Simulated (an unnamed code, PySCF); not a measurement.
Species: C4H5, charge 0, multiplicity 2. It need not be the lowest isomer of its formula. 
Structure (B3LYP-D3(BJ)/def2-TZVP (unnamed code) minimum search):
```
C
C 1 1.2736
C 1 1.4629 2 162.35
H 3 1.0922 1 109.86 2 0.00
H 3 1.0926 4 108.41 1 -121.58
H 3 1.0926 4 108.41 5 -116.84
C 2 1.4831 1 71.39 3 180.00
H 7 1.0882 2 120.64 1 -101.57
H 7 1.0882 8 114.89 2 158.12
```
Charge 0, spin multiplicity 2.

Total electronic energies in hartree. Correlated levels leave the core frozen unless marked. UHF or UKS for open shells. No spin-orbit coupling. Non-relativistic. CBS(X,Y): correlation extrapolated as X^-3; Hartree-Fock from the larger set. The bracket is a focal-point correction in the basis named.

The UHF reference is spin-contaminated (<S^2> 0.12 over the pure value in the largest basis). 

```
level                                                                 program  energy (Eh)
-------------------------------------------------------------  --------------  -----------
HF/cc-pVTZ                                                            unnamed   -154.27323
HF/cc-pwCVTZ                                                          unnamed   -154.27468
HF/def2-TZVPD                                                           PySCF   -154.27641
r2SCANh/def2-TZVPD                                                    unnamed   -155.21586
r2SCAN0/def2-TZVPD                                                    unnamed   -155.20593
CAM-B3LYP-D4/def2-TZVPD                                       unnamed + dftd4   -155.22815
CAM-B3LYP/def2-TZVPD                                                  unnamed   -155.22403
B2GP-PLYP/def2-TZVPD                                                  unnamed   -155.13444
MP2/cc-pVDZ                                                           unnamed   -154.74358
MP2/aug-cc-pVTZ                                                       unnamed   -154.90678
RI-MP2/aug-cc-pVTZ                                                    unnamed   -154.90660
CCSD(T)/6-31G                                                         unnamed   -154.53819
CCSD(T)/cc-pVDZ                                                       unnamed   -154.81093
CCSD(T) with core electrons/cc-pwCVTZ                                 unnamed   -155.16746
RI-MP2/CBS(aug-cc-pVTZ,aug-cc-pVQZ)+[CCSD(T)-MP2]/aug-cc-pVTZ         unnamed    -155.0424
```

Totals of different functionals don't rank their quality; only differences between species are comparable.
